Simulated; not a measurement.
Molecular dynamics of CH$_{10}$OSi$_{3}$

The input (input.yaml):

```yaml
crystal:
  periodic: [false, false, false]
  atoms:
    - { symbol: Si, position_ang: [-0.019554, -0.012063, -0.027613] }
    - { symbol: C, position_ang: [0.045735, -0.161416, 1.866941] }
    - { symbol: H, position_ang: [-0.964127, -0.230037, 2.306907] }
    - { symbol: H, position_ang: [0.599678, -1.066395, 2.169884] }
    - { symbol: H, position_ang: [0.55032, 0.706857, 2.32354] }
    - { symbol: Si, position_ang: [2.081567, 0.155183, -0.855072] }
    - { symbol: H, position_ang: [2.863701, -1.014377, -0.481547] }
    - { symbol: H, position_ang: [2.081505, 0.232815, -2.308276] }
    - { symbol: H, position_ang: [2.773797, 1.328752, -0.34347] }
    - { symbol: O, position_ang: [-0.803255, 1.48199, -0.476114] }
    - { symbol: H, position_ang: [-1.724114, 1.397582, -0.009363] }
    - { symbol: Si, position_ang: [-1.099014, -1.859158, -0.814429] }
    - { symbol: H, position_ang: [-2.384053, -2.055218, -0.15724] }
    - { symbol: H, position_ang: [-1.353401, -1.772485, -2.245166] }
    - { symbol: H, position_ang: [-0.308185, -3.060931, -0.586882] }
basis:
  gaussian: { orbitals: STO-3G }
hamiltonian:
  xc: pbe
  dispersion: d4
md:
  timestep: 0.5
  n_steps: 500
  ensemble: nvt_nose_hoover
  temperature: 500.0
  initial_velocities: maxwell_boltzmann
  seed: 174384
  nose_hoover: { tau: 100.0, chain_length: 1 }
```

Command:

```bash
$ dft run input.yaml --threads 1 --pin off --max-ram 2048MiB --backend cpu --events-out ev --progress --plain --runs-dir out
```

It starts from a relaxed structure.

Output, in part (step lines, the closing report, with atoms numbered from 0):

```
md step     0: t =     0.00 fs  T =   500.0 K  F+E_penalty+E_count = -26548.82590798 eV  E_kin = 0.840190 eV  conserved = -26547.98571798 eV  (22 SCF iters)
[... lines left out ...]
Total energy: -26547.19609344 eV, -975.5914620982 hartree
Atom 0 at    -0.020668     0.044860     0.087398 Å, force     0.902699     0.079956    -1.132823 eV/Å
Atom 1 at     0.086644    -0.481696     1.938455 Å, force    -2.826680     0.262583     0.640731 eV/Å
Atom 2 at    -0.486924     0.343293     2.404314 Å, force    -0.646712    -0.134216     0.348013 eV/Å
Atom 3 at    -0.553893    -1.466973     2.190140 Å, force     2.215547     2.244953    -0.567557 eV/Å
Atom 4 at     1.023303    -0.325045     2.493201 Å, force     0.623194    -1.090026    -0.432015 eV/Å
Atom 5 at     2.023152     0.144829    -0.919782 Å, force     1.369333    -0.312256     1.850217 eV/Å
Atom 6 at     3.196981     0.413003     0.133459 Å, force    -1.785462    -0.086276    -1.979678 eV/Å
Atom 7 at     2.278580    -1.188661    -1.464891 Å, force     0.087806     0.108267     0.111338 eV/Å
Atom 8 at     1.932369     0.993054    -2.102596 Å, force     0.378530     0.304477     0.251193 eV/Å
Atom 9 at    -0.863721     1.581452    -0.515009 Å, force    -1.641847    -3.587831     1.143308 eV/Å
Atom 10 at    -1.808526     0.995506    -0.598200 Å, force     1.583516     2.153240    -0.014870 eV/Å
Atom 11 at    -1.013149    -1.771788    -0.847581 Å, force    -0.817578    -1.765519     0.747662 eV/Å
Atom 12 at    -2.530964    -1.731417    -0.671241 Å, force     1.418667    -0.019533    -0.457816 eV/Å
Atom 13 at    -0.604875    -1.964231    -2.241023 Å, force    -0.407199     0.200274     0.042781 eV/Å
Atom 14 at    -0.572455    -3.096087    -0.187377 Å, force    -0.453815     1.641906    -0.550484 eV/Å
Dipole moment:    -0.126044     0.017875     0.146162 e Å
```

The steps, from the saved trajectory:

```
time (fs)  T (K)  potential energy less start (eV)  conserved less start (meV/atom)
        0    500                             0.000                             0.00
        8    224                             0.469                             0.25
       16    239                             0.449                             0.32
       24    212                             0.497                             0.18
       32    250                             0.441                             0.23
       40    277                             0.408                             0.18
       48    211                             0.531                             0.27
       56    231                             0.518                             0.32
       64    336                             0.360                             0.10
       72    294                             0.459                             0.28
       80    291                             0.492                             0.29
       88    315                             0.480                             0.16
       96    213                             0.689                             0.41
      104    326                             0.531                             0.22
      112    349                             0.535                             0.23
      120    338                             0.597                             0.40
      128    343                             0.642                             0.27
      136    406                             0.600                             0.41
      144    449                             0.600                             0.31
      152    564                             0.476                             0.22
      160    412                             0.804                             0.56
      168    444                             0.825                             0.30
      176    348                             1.050                             0.49
      184    491                             0.894                             0.55
      192    472                             0.999                             0.38
      200    697                             0.716                             0.54
      208    420                             1.282                             0.54
      216    811                             0.711                             0.32
      224    524                             1.306                             0.75
      232    588                             1.285                             0.63
      240    570                             1.401                             0.76
      248    769                             1.169                             0.58
```

The run went to its last step. The conserved energy stayed within 0.98 meV per atom of its start (net change 0.92 meV per atom), so the integration is sound. A run of 0.25 ps of so small a system gives no equilibrium averages. Limits of this set-up: minimal basis.

The same pairs are bonded in the first frame and the last. Pairs count as bonded within 1.25 times the sum of covalent radii (0.12 Å more for H–H).

Last frame:

```xyz
15
Properties=species:S:1:pos:R:3
Si -0.021 0.045 0.087
C 0.087 -0.482 1.938
H -0.487 0.343 2.404
H -0.554 -1.467 2.190
H 1.023 -0.325 2.493
Si 2.023 0.145 -0.920
H 3.197 0.413 0.134
H 2.279 -1.189 -1.465
H 1.932 0.993 -2.103
O -0.864 1.581 -0.515
H -1.808 0.996 -0.598
Si -1.013 -1.772 -0.848
H -2.531 -1.731 -0.671
H -0.605 -1.964 -2.241
H -0.573 -3.096 -0.187
```

The run took 29 min on 1 thread of Arm Neoverse V1 (shared host), peak memory 0.1 GiB.
